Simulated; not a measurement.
Reactions of C$_{2}$H$_{4}$OS$_{2}$ (`SSC1CO1`).

Isolated molecules relaxed with PBE0-D4/def2-TZVP; ΔE leaves out vibrations. CCSD(T)/CBS is the MP2 limit (def2-TZVPP, def2-QZVPP) plus CCSD(T) − MP2 in def2-TZVPP, frozen cores. This one scheme is used for every species, atoms too. Open shells (•) are unrestricted, without spin–orbit coupling. Spin–orbit coupling would lower the free atoms: a little for C, O, S. Bonds to Se are less sure, by a few kJ/mol each and by 10 to 20 or more in all where they break to atoms, as the def2 sets lack core-valence functions. Scalar relativity is left out up to krypton. Each species was taken in one conformer, which may not be the lowest.

Order these by ΔE at CCSD(T)/CBS, lowest first. (Best estimate.)
A. `SSC1CO1` → `C=C(O)SS`
B. `SSC1CO1` → `CSC(O)=S`
C. `SSC1CO1` + `O[SiH2]F` → `O[Si@@H](F)[C@@H]1CO1` + `SS`
D. `SSC1CO1` → 2 C• + 4 H• + O• + 2 S•
E. `SSC1CO1` → `S=COCS`
F. `SSC1CO1` + H₂Se → `[SeH]C1CO1` + `SS`

B (-108.9 kJ/mol), A (-71.8 kJ/mol), E (-34.9 kJ/mol), C (-26.3 kJ/mol), F (+22.2 kJ/mol), D (+3233.8 kJ/mol).

Largest T1 diagnostic: 0.016, for `S=COCS`.

Wall-clock times of runs on species here (3 to 11 atoms): PBE0-D4/def2-TZVPP single point (9 runs), 0.56 to 4.8 s each; CCSD(T)/def2-TZVPP single point (9 runs), 1.4 s to 4 min each. They ran on 2 to 4 threads of various AMD EPYC, Arm Neoverse and Intel Xeon processors (where recorded). Some hosts were shared with other jobs. The program was a development build.
